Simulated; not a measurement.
Consider the cleavage of the B–Si bond: `N[SiH]([SiH3])BF` + `C#C[SeH]` → `C#C[Se]BF` + `N[SiH2][SiH3]`.

Computed with an electronic-structure code on PBE0-D4/def2-TZVP structures; ΔE is electronic, products minus reactants. CCSD(T)/CBS is the MP2 limit (def2-TZVPP, def2-QZVPP) plus CCSD(T) − MP2 in def2-TZVPP, frozen cores. This one scheme is used for every species. DFT in def2-TZVPP. B3LYP here is the variant with VWN-RPA as its local correlation; programs differ in this. For Se outer-core shells are correlated without core-valence functions, which leaves a few kJ/mol of doubt a bond. Scalar relativity is left out up to krypton. One conformer a species, not always the lowest.

```json
{"level": "PBE-D4", "ΔE (kJ/mol)": "-91.5", "difference from CCSD(T)/CBS": "7.5"}
{"level": "r2SCAN-D4", "ΔE (kJ/mol)": "-98.2", "difference from CCSD(T)/CBS": "0.8"}
{"level": "PBE0-D4", "ΔE (kJ/mol)": "-93.5", "difference from CCSD(T)/CBS": "5.5"}
{"level": "B3LYP-D4", "ΔE (kJ/mol)": "-95.2", "difference from CCSD(T)/CBS": "3.8"}
{"level": "ωB97X-V", "ΔE (kJ/mol)": "-93.9", "difference from CCSD(T)/CBS": "5.1"}
{"level": "ωB97M-V", "ΔE (kJ/mol)": "-97.2", "difference from CCSD(T)/CBS": "1.8"}
{"level": "B2PLYP", "ΔE (kJ/mol)": "-99.9", "difference from CCSD(T)/CBS": "-0.9"}
{"level": "PBE", "ΔE (kJ/mol)": "-91.6", "difference from CCSD(T)/CBS": "7.4"}
{"level": "r2SCAN", "ΔE (kJ/mol)": "-98.4", "difference from CCSD(T)/CBS": "0.6"}
{"level": "PBE0", "ΔE (kJ/mol)": "-93.8", "difference from CCSD(T)/CBS": "5.2"}
{"level": "B3LYP", "ΔE (kJ/mol)": "-95.2", "difference from CCSD(T)/CBS": "3.8"}
{"level": "HF/def2-TZVPP", "ΔE (kJ/mol)": "-99.6", "difference from CCSD(T)/CBS": "-0.6"}
{"level": "MP2/def2-TZVPP", "ΔE (kJ/mol)": "-108.1", "difference from CCSD(T)/CBS": "-9.1"}
{"level": "SCS-MP2/def2-TZVPP", "ΔE (kJ/mol)": "-104.6", "difference from CCSD(T)/CBS": "-5.6"}
{"level": "CCSD/def2-TZVPP", "ΔE (kJ/mol)": "-97.9", "difference from CCSD(T)/CBS": "1.1"}
{"level": "CCSD(T)/def2-TZVPP", "ΔE (kJ/mol)": "-99.0", "difference from CCSD(T)/CBS": "0.0"}
{"level": "HF/def2-QZVPP", "ΔE (kJ/mol)": "-99.5", "difference from CCSD(T)/CBS": "-0.5"}
{"level": "MP2/def2-QZVPP", "ΔE (kJ/mol)": "-108.1", "difference from CCSD(T)/CBS": "-9.1"}
{"level": "SCS-MP2/def2-QZVPP", "ΔE (kJ/mol)": "-104.4", "difference from CCSD(T)/CBS": "-5.4"}
{"level": "HF/CBS(def2)", "ΔE (kJ/mol)": "-99.5", "difference from CCSD(T)/CBS": "-0.5"}
{"level": "MP2/CBS(def2)", "ΔE (kJ/mol)": "-108.2", "difference from CCSD(T)/CBS": "-9.2"}
{"level": "CCSD/CBS(def2)", "ΔE (kJ/mol)": "-97.9", "difference from CCSD(T)/CBS": "1.1"}
{"level": "CCSD(T)/CBS", "ΔE (kJ/mol)": "-99.0", "difference from CCSD(T)/CBS": "0"}
```

Largest T1 diagnostic among the species: 0.014.

CCSD(T)/CBS has its own doubt, a few kJ/mol and more with outer-core shells, so smaller differences from it don't rank the levels.

Wall times of runs on species here (5 to 12 atoms): PBE-D4/def2-TZVPP single point (4 runs), 1.5 to 6 s each on 2 to 4 threads; r2SCAN-D4/def2-TZVPP single point (4 runs), 2.8 to 12 s each on 2 to 4 threads; wB97X-V/def2-TZVPP single point (4 runs), 3.7 to 15 s each on 2 to 4 threads; CCSD(T)/def2-QZVPP single point, 20 s on one NVIDIA H100 GPU, with 2 threads; PBE0-D4/def2-TZVP relaxation (4 runs), 9 to 43 s each on 2 to 4 threads; PBE0-D4/def2-TZVP vibrational analysis (2 runs), 39 s to 2.8 min each on 2 threads. They ran on various AMD EPYC, Arm Neoverse and Intel Xeon processors (where recorded). Some hosts and some GPUs were shared, so the times are rough. The program was a development build.
